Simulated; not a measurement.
Consider the redistribution: `CO[Si](C)(N)Cl` + `[NH]=[W](=[NH])([OH])[Cl]` → `CO[Si](C)(O)Cl` + `[NH]=[W](=[NH])([NH2])[Cl]`.

Isolated molecules relaxed with PBE0-D4/def2-TZVP; ΔE leaves out vibrations. CCSD(T)/CBS is the MP2 limit (def2-TZVPP, def2-QZVPP) plus CCSD(T) − MP2 in def2-TZVPP, frozen cores. DFT in def2-TZVPP. Elements past krypton have def2 core potentials. For W outer-core shells are correlated without core-valence functions, which leaves a few kJ/mol of doubt a bond. Each species was taken in one conformer, which may not be the lowest.

```tsv
level	ΔE (kcal/mol)
r2SCAN	-6.0
PBE0	-6.2
HF/def2-TZVPP	-7.1
CCSD(T)/def2-TZVPP	-7.4
```

(1) What does CCSD(T)/CBS give? (Best estimate.)

Largest T1 diagnostic among the species: 0.020.

## Answers

(1) Computed: -7.3 kcal/mol. The listed levels differ from it by 1.3, 1.1, 0.2, -0.1 kcal/mol.

CCSD(T)/CBS has its own doubt, a few kJ/mol and more with outer-core shells, so smaller differences from it don't rank the levels.

Wall times of runs on species here: PBE0-D4/def2-TZVP vibrational analysis (2 runs), 95 s to 1.9 min each. They ran on 4 threads of Arm Neoverse V2. Shared hosts; development build.
